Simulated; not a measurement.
All-electron atom: S+ in [Ne] 3s2 3p1 3d2 (not the ground configuration).

All-electron calculation, non-relativistic Kohn-Sham, PBE, spin-polarised, spherical densities, point nucleus; open shells are filled with parallel spins first. Program: a radial shooting solver on a logarithmic mesh with Libxc functionals.

Energy parts (eV):
| part | energy |
|---|---|
| total | -10790.671 |
| kinetic | 10777.905 |
| electron-nucleus | -25436.869 |
| Hartree | 4544.940 |
| exchange-correlation | -676.647 |

Orbitals (lengths in bohr, moments of r in powers of bohr; r(max) is where P^2 peaks; r(90%) holds 90 % of the orbital's charge):
| orbital | occ. | eigenvalue (eV) | r(max) | <1/r> | r(90%) | <r^4> |
|---|---|---|---|---|---|---|
| 1s up | 1 | -2418.206 | 0.06371 | 15.56 | 0.174 | 0.0004172 |
| 1s down | 1 | -2418.058 | 0.06371 | 15.56 | 0.174 | 0.0004171 |
| 2s up | 1 | -229.0921 | 0.3896 | 3.051 | 0.752 | 0.1364 |
| 2s down | 1 | -228.7804 | 0.3896 | 3.053 | 0.751 | 0.1355 |
| 2p up | 3 | -175.3740 | 0.3257 | 2.960 | 0.735 | 0.1280 |
| 2p down | 3 | -175.0269 | 0.3258 | 2.962 | 0.734 | 0.1267 |
| 3s up | 1 | -32.5449 | 1.378 | 0.8598 | 2.39 | 13.85 |
| 3s down | 1 | -29.7715 | 1.364 | 0.8682 | 2.39 | 13.91 |
| 3p up | 1 | -21.4390 | 1.507 | 0.7493 | 2.76 | 24.47 |
| 3p down | 0 | -18.6440 | 1.492 | 0.7517 | 2.79 | 25.69 |
| 3d up | 2 | -7.0912 | 1.983 | 0.4803 | 4.39 | 159.3 |
| 4s up | 0 | -6.9603 | 3.912 | 0.3025 | 6.43 | 723.4 |
| 4p up | 0 | -4.7550 | 4.774 | 0.2468 | 7.84 | 1593 |

The highest occupied level is 3d up at -7.091 eV. The configuration is held as typed, so some empty levels lie below it. Spin moment in Bohr magnetons: 3. Virial ratio -V/T = 2.00118. The electron density at the nucleus is 2678 e/bohr^3.

Run time: the calculation behind this needed 0.2 s (wall time) on one thread (processor not recorded).
